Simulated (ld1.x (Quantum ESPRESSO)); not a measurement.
# An odd input for ld1.x (Quantum ESPRESSO) 7.5 (nobelium (No))

Command:

```bash
ld1.x < No.in > No.out
```

Input:

```
&input
   title='No', zed=102., rel=1, dft='PBE', iswitch=3,
   config='[Rn] 5f13.5 6d0.5 7s2 7p0',
   nld=4, rlderiv=3.55, eminld=-7.0, emaxld=5.0, deld=0.02
 /
 &inputp
   pseudotype=1, tm=.true., lloc=0,
   nlcc=.true., new_core_ps=.true., rcore=0.45,
   file_pseudopw='No.pp', file_wfcaegen='ae.wfc', file_wfcncgen='nc.wfc'
 /
4
6P  2  1   6.00   0.00  1.60  1.60  0.0
6D  3  2   0.50   0.00  3.25  3.25  0.0
5F  5  3  13.50   0.00  0.85  0.85  0.0
6S  1  0   2.00   0.00  1.30  1.30  0.0
 &test
   configts(1)='5f13.5 6s2 6p6 6d0.5 7s2 7p0'
 /
```

This is an input that runs to its end, with one change: pseudo principal number of 5F raised by one. The unchanged file is no sound one. ld1.x takes every shell without a wave as core, so the model core holds the 7s electrons as well and exchange and correlation see them twice. This cancels in the reference configuration, but the file is broken for other ones, and its errors say nothing about a proper core correction.

Question: How does the run end?

Answer: The program runs through. The occupied levels of the test differ from the all-electron ones by at most 0.00492 Ry (unchanged input: 0.00492 Ry).

```
     4 3     5F   1(13.50)       -0.62827       -0.62764       -0.00063
     1 0     6S   1( 2.00)       -4.88943       -4.88949        0.00007
     2 1     6P   1( 6.00)       -2.02850       -2.02852        0.00002
     3 2     6D   1( 0.50)       -0.06500       -0.06500       -0.00000
     2 0     7S   1( 2.00)       -0.34617       -0.35109        0.00492
     3 1     7P   1( 0.00)       -0.07484       -0.07484        0.00000

     eps = 9.4E-15  iter = 13

     Etot =  -73184.730770 Ry,  -36592.365385 Ha, -995728.988149 eV
     Etotps =  -679.743884 Ry,    -339.871942 Ha,   -9248.386685 eV

     Ekin =     309.270886 Ry,     154.635443 Ha,    4207.844765 eV
     Encl =    -825.756522 Ry,    -412.878261 Ha,  -11234.989828 eV
     Ehrt =     385.162502 Ry,     192.581251 Ha,    5240.402802 eV
     Ecxc =    -321.869516 Ry,    -160.934758 Ha,   -4379.257859 eV
     (Ecc =    -270.145729 Ry,    -135.072864 Ha,   -3675.519886 eV)
     Epseu=    -226.551234 Ry,    -113.275617 Ha,   -3082.386564 eV

     ---------------------- End of pseudopotential test ----------------------
```

Time and hardware: of two timed runs behind this, the shorter needed 0.98 s of wall time and the longer 4.5 s, on one thread (processor not recorded).
